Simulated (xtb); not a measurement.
CH3O2 (SMILES OC=[OH+]), charge +1, singlet, geometry from GFN2-xTB, atoms displaced at random by about 0.1 Å a coordinate.

Here is a job for xtb.
```
$ xtb mol.xyz --gfn 2 --chrg 1 --opt --json

# file mol.xyz
6

O     -1.06388061    -0.29108897    -0.08687668
C     -0.08267131     0.33141428    -0.18875045
O      1.22429585     0.27522394     0.07024765
H     -0.76621946    -1.28895941     0.05811578
H     -0.36619912     1.41913235    -0.06618007
H      1.37522519    -0.86001141     0.20722325
```

What does this run give for the HOMO-LUMO gap, total energy at the end of the optimisation?


HOMO-LUMO gap: 6.18 eV
total energy at the end of the optimisation: -11.3109 Eh
